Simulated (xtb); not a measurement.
Relaxation of ClH5Si3 (drawn as [SiH3][Si][SiH2]Cl). Method: GFN2-xTB as run in xtb 6.7.1.

```bash
xtb start.xyz --gfn 2 --chrg 0 --uhf 0 --ohess vtight --cycles 600 --iterations 500
```

```xyz
9

Si    -0.323519     1.261589    -1.183083
Si     1.092655    -0.366986    -0.612418
Si     0.355346    -1.346618     1.253226
Cl     0.351583     2.193105    -2.932204
H     -1.657853     0.688362    -1.413343
H     -0.394983     2.248362    -0.095199
H      1.279064    -2.422763     1.641742
H     -0.982413    -1.907235     1.011796
H      0.280056    -0.347733     2.329578
```

Output:

```
   -------------------------------------------------
          |                Calculation Setup                |
           -------------------------------------------------

          program call               : xtb start.xyz --gfn 2 --chrg 0 --uhf 0 --ohess vtight --cycles 600 --iterations 500
          coordinate file            : start.xyz


           -------------------------------------------------
          |                 G F N 2 - x T B                 |
           -------------------------------------------------

        Reference                      10.1021/acs.jctc.8b01176
      * Hamiltonian:
        H0-scaling (s, p, d)           1.850000    2.230000    2.230000
        zeta-weighting                 0.500000
      * Dispersion:
        s8                             2.700000
        a1                             0.520000
        a2                             5.000000
        s9                             5.000000
      * Repulsion:
        kExp                           1.500000    1.000000
        rExp                           1.000000
      * Coulomb:
        alpha                          2.000000
        third order                    shell-resolved
        anisotropic                    true
        a3                             3.000000
        a5                             4.000000
        cn-shift                       1.200000
        cn-exp                         4.000000
        max-rad                        5.000000


          ...................................................
          :                      SETUP                      :
          :.................................................:
          :  # basis functions                  45          :
          :  # atomic orbitals                  41          :
          :  # shells                           17          :
          :  # electrons                        24          :
          :  max. iterations                   500          :
          :  Hamiltonian                  GFN2-xTB          :
          :  restarted?                      false          :
          :  GBSA solvation                  false          :
          :  PC potential                    false          :
          :  electronic temp.          300.0000000     K    :
          :  accuracy                    1.0000000          :
          :  -> integral cutoff          0.2500000E+02      :
          :  -> integral neglect         0.1000000E-07      :
          :  -> SCF convergence          0.1000000E-05 Eh   :
          :  -> wf. convergence          0.1000000E-03 e    :
          :  Broyden damping             0.4000000          :
          :  net charge                          0          :
          :  unpaired electrons                  0          :
          ...................................................

 iter      E             dE          RMSdq      gap      omega  full diag
   1    -12.2108414 -0.122108E+02  0.108E+01    0.71       0.0  T
   2    -12.3041437 -0.933023E-01  0.585E+00    0.98       1.0  T
   3    -12.2968462  0.729747E-02  0.470E+00    0.96       1.0  T
   4    -12.3268132 -0.299670E-01  0.145E+00    1.17       1.0  T
   5    -12.3274378 -0.624575E-03  0.572E-01    1.23       1.0  T
   6    -12.3276876 -0.249823E-03  0.351E-01    1.24       1.0  T
   7    -12.3278356 -0.148036E-03  0.143E-01    1.24       1.0  T
   8    -12.3278655 -0.298637E-04  0.960E-02    1.24       1.0  T
   9    -12.3278892 -0.237270E-04  0.626E-02    1.24       1.0  T
  10    -12.3279007 -0.114949E-04  0.334E-02    1.24       1.0  T
  11    -12.3279039 -0.319195E-05  0.158E-02    1.24       2.1  T
  12    -12.3279045 -0.588284E-06  0.298E-03    1.24      11.2  T
  13    -12.3279045 -0.181475E-07  0.982E-04    1.24      33.9  T
  14    -12.3279045 -0.601844E-09  0.561E-04    1.24      59.4  T

   *** convergence criteria satisfied after 14 iterations ***

         #    Occupation            Energy/Eh            Energy/eV
      -------------------------------------------------------------
         1        2.0000           -1.0441305             -28.4122
       ...           ...                  ...                  ...
         6        2.0000           -0.4450547             -12.1106
         7        2.0000           -0.4296689             -11.6919
         8        2.0000           -0.4294610             -11.6862
         9        2.0000           -0.4237963             -11.5321
        10        2.0000           -0.4153799             -11.3031
        11        2.0000           -0.3618946              -9.8477
        12        2.0000           -0.3261980              -8.8763 (HOMO)
        13                         -0.2806172              -7.6360 (LUMO)
        14                         -0.2069142              -5.6304
        15                         -0.2012980              -5.4776
        16                         -0.1870001              -5.0885
        17                         -0.1744437              -4.7469
[...]
     3  14 Si   3.784 --     2 Si   1.063     7 H    0.893     9 H    0.886
                             8 H    0.886
     4  17 Cl   1.013 --     1 Si   0.936
     5   1 H    0.990 --     1 Si   0.885
     6   1 H    0.990 --     1 Si   0.885
     7   1 H    0.981 --     3 Si   0.893
     8   1 H    0.983 --     3 Si   0.886
     9   1 H    0.983 --     3 Si   0.886
 ---------------------------------------------------------------------------

Topologies differ in total number of bonds
Writing topology from bond orders to xtbtopo.mol

molecular dipole:
                 x           y           z       tot (Debye)
 q only:        0.673      -1.091       0.647
   full:        0.184      -0.586       0.517       2.041
molecular quadrupole (traceless):
                xx          xy          yy          xz          yz          zz
 q only:       10.093      -1.462      -2.460      -0.575      13.407      -7.632
  q+dip:        7.307      -0.971      -0.893       1.173      10.663      -6.413
   full:        5.400       1.304       0.254       3.401      10.952      -5.654

           -------------------------------------------------
          |                Geometry Summary                 |
           -------------------------------------------------

      molecular mass/u    :      124.7491375
   center of mass at/Å    :        0.3721828       0.4859473      -0.9316254
  moments of inertia/u·Å² :        0.5905631E+02   0.5329113E+03   0.5811225E+03
rotational constants/cm⁻¹ :        0.2854501E+00   0.3163310E-01   0.2900874E-01

 * 8 selected distances

     #   Z          #   Z                                           value/Å
     1  14 Si       2  14 Si                                      2.3233456
     2  14 Si       3  14 Si                                      2.3284855 (max)
     1  14 Si       4  17 Cl                                      2.0623352
     1  14 Si       5   1 H                                       1.4699926
     1  14 Si       6   1 H                                       1.4699924
Molecule has the following symmetry elements: (sigma)
It seems to be the Cs point group
     3  14 Si       7   1 H                                       1.4695452 (min)
     3  14 Si       8   1 H                                       1.4703032
     3  14 Si       9   1 H                                       1.4703043

 * 3 distinct bonds (by element types)

   Z      Z             #   av. dist./Å        max./Å        min./Å
   1 H   14 Si          5     1.4700275     1.4703043     1.4695452
  14 Si  14 Si          2     2.3259156     2.3284855     2.3233456
  14 Si  17 Cl          1     2.0623352     2.0623352     2.0623352

           -------------------------------------------------
          |               Frequency Printout                |
           -------------------------------------------------
 projected vibrational frequencies (cm⁻¹)
eigval :       -0.00    -0.00    -0.00     0.00     0.00     0.00
eigval :     -114.68   -59.95    76.18    89.85   123.80   259.35
eigval :      370.69   426.51   449.72   472.02   600.06   666.43
eigval :      766.65   824.73   838.84   841.10  2140.22  2172.27
eigval :     2176.52  2186.59  2193.39
 reduced masses (amu)
   1: 23.67   2: 25.45   3: 29.45   4: 27.86   5: 29.71   6: 31.28   7:  9.00   8: 10.80
   9: 26.15  10: 14.62  11: 29.22  12:  3.68  13: 12.67  14: 21.98  15: 27.03  16: 28.03
  17:  2.41  18:  3.15  19:  2.95  20:  2.14  21:  1.90  22:  1.87  23:  2.11  24:  2.08
  25:  1.88  26:  1.69  27:  1.47
 IR intensities (km·mol⁻¹)
   1:  0.07   2:  0.06   3:  0.15   4:  0.08   5:  0.11   6:  0.22   7: 17.36   8:  0.10
   9:  3.97  10: 20.39  11:  0.32  12: 15.22  13: 62.59  14: 17.29  15: 10.30  16: 42.53
  17: 11.07  18:908.79  19:602.39  20:279.75  21:208.67  22:128.35  23:188.46  24:468.88
  25:149.40  26:318.50  27:141.24
 Raman intensities (Ä⁴*amu⁻¹)
   1:  0.00   2:  0.00   3:  0.00   4:  0.00   5:  0.00   6:  0.00   7:  0.00   8:  0.00
   9:  0.00  10:  0.00  11:  0.00  12:  0.00  13:  0.00  14:  0.00  15:  0.00  16:  0.00
  17:  0.00  18:  0.00  19:  0.00  20:  0.00  21:  0.00  22:  0.00  23:  0.00  24:  0.00
  25:  0.00  26:  0.00  27:  0.00
 output can be read by thermo (or use thermo option).
 writing <g98.out> molden fake output.
 recommended (thermochemical) frequency scaling factor: 1.0
           -------------------------------------------------
          |             Thermodynamic Functions             |
           -------------------------------------------------

cs  symmetry found (for desy threshold:  0.10E+00) used in thermo

          ...................................................
          :                      SETUP                      :
          :.................................................:
          :  # frequencies                          19      :
          :  # imaginary freq.                       2      :
          :  linear?                             false      :
          :  only rotor calc.                    false      :
          :  symmetry                               cs      :
          :  rotational number                       1      :
          :  scaling factor                  1.0000000      :
          :  rotor cutoff                   50.0000000 cm⁻¹ :
          :  imag. cutoff                  -20.0000000 cm⁻¹ :
          :.................................................:

    mode    ω/cm⁻¹     T·S(HO)/kcal·mol⁻¹    T·S(FR)/kcal·mol⁻¹   T·S(vib)
   ------------------------------------------------------------------------
       1     76.18    -1.18872 ( 84.35%)    -0.93165 ( 15.65%)    -1.14848
       2     89.85    -1.09223 ( 91.25%)    -0.88278 (  8.75%)    -1.07390
       3    123.80    -0.90641 ( 97.41%)    -0.78785 (  2.59%)    -0.90334
       4    259.35    -0.49676 ( 99.86%)    -0.56884 (  0.14%)    -0.49686
   ------------------------------------------------------------------------

   temp. (K)  partition function   enthalpy   heat capacity  entropy
                                   cal/mol     cal/K/mol   cal/K/mol   J/K/mol
 298.15  VIB   59.5                 2771.012     17.404     17.207
         ROT  0.327E+06              888.752      2.981     28.213
         INT  0.194E+08             3659.764     20.385     45.419
         TR   0.135E+28             1481.254      4.968     40.359
         TOT                        5141.0182    25.3529    85.7781   358.8955

       T/K    H(0)-H(T)+PV         H(T)/Eh          T*S/Eh         G(T)/Eh
   ------------------------------------------------------------------------
    298.15    0.819273E-02    0.484592E-01    0.407559E-01    0.770324E-02
   ------------------------------------------------------------------------

         :::::::::::::::::::::::::::::::::::::::::::::::::::::
         ::                  THERMODYNAMIC                  ::
         :::::::::::::::::::::::::::::::::::::::::::::::::::::
         :: total free energy         -12.258458524030 Eh   ::
         ::.................................................::
         :: total energy              -12.266161764395 Eh   ::
         :: zero point energy           0.040266436549 Eh   ::
         :: G(RRHO) w/o ZPVE           -0.032563196183 Eh   ::
         :: G(RRHO) contrib.            0.007703240365 Eh   ::
         :::::::::::::::::::::::::::::::::::::::::::::::::::::
imag cut-off (cm-1) :    5.00
 found            2  significant imaginary frequencies
 writing imag mode distorted coords to xtbhess.xyz
 for further optimization.

optimized geometry written to: xtbopt.xyz


           -------------------------------------------------
          | TOTAL ENERGY              -12.266161764395 Eh   |
          | TOTAL ENTHALPY            -12.217702593875 Eh   |
          | TOTAL FREE ENERGY         -12.258458524030 Eh   |
          | GRADIENT NORM               0.001447814342 Eh/α |
          | HOMO-LUMO GAP               1.471792356612 eV   |
           -------------------------------------------------
```

xtb reports convergence, but the final gradient norm is 0.0014 Eh/bohr, too large for a stationary point.
